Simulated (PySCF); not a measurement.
# ORD: `C([C@@H]1[C@H](F)[C@@H]1Br)(Cl)Cl`, C4H4BrCl2F

Geometry:
| atom | x (Å) | y (Å) | z (Å) |
| --- | --- | --- | --- |
| F1 | 1.034 | -1.523 | -0.898 |
| C2 | 0.823 | -0.195 | -1.035 |
| C3 | 1.112 | 0.696 | 0.133 |
| Br4 | 1.823 | -0.059 | 1.743 |
| C5 | -0.317 | 0.422 | -0.268 |
| C6 | -1.185 | -0.457 | 0.582 |
| Cl7 | -2.534 | -1.084 | -0.396 |
| Cl8 | -1.830 | 0.479 | 1.956 |
| H9 | 1.052 | 0.122 | -2.046 |
| H10 | 1.526 | 1.678 | -0.047 |
| H11 | -0.857 | 1.235 | -0.739 |
| H12 | -0.647 | -1.316 | 0.989 |

Computed, not measured: PySCF 2.14.0, TDDFT CAM-B3LYP/def2-SVPD circular dichroism and optical rotation, one conformer, gas phase. Geometry: GFN2-xTB.

The molecule is flexible and this is one conformer; a measurement averages over conformers. The calculation is non-relativistic, which matters for the atoms heavier than Zn.

Stereocentres: C2 S, C3 R, C5 S.

What is the specific rotation at 633, 589.3, 546, 436, 405, 365, 355 nm?

[α] in deg dm⁻¹ (g/mL)⁻¹:
| λ (nm) | origin-invariant length gauge | modified velocity gauge | length gauge (centre of mass) | isotropic polarisability (au) |
| --- | --- | --- | --- | --- |
| 633 | +87.6 | +86.0 | +86.7 | 95.8 |
| 589.3 | +102.7 | +100.8 | +101.6 | 96.1 |
| 546 | +122.0 | +119.8 | +120.8 | 96.5 |
| 436 | +207.8 | +204.0 | +205.8 | 98.2 |
| 405 | +249.9 | +245.4 | +247.7 | 99.0 |
| 365 | +328.3 | +322.2 | +325.5 | 100.3 |
| 355 | +354.1 | +347.4 | +351.2 | 100.7 |

And for the mirror image at 589.3 nm?

-102.7 deg dm⁻¹ (g/mL)⁻¹ (origin-invariant length gauge): the same size and the opposite sign.

What is the molar rotation [Φ] = [α]·M/100 of the geometry above at 589.3 nm?

With M = 221.88 g/mol, +227.8 deg cm² dmol⁻¹ (origin-invariant length gauge).

The first excitation lies at 5.77 eV (215 nm) with R = +1.3 × 10⁻⁴⁰ esu² cm² (velocity form).

Time and hardware: the PySCF run behind this (12 atoms in its input) took 2.2 min (wall time) on one thread of Arm Neoverse V2, with a peak memory of 1.2 GiB. The host was shared, so the time is rough.
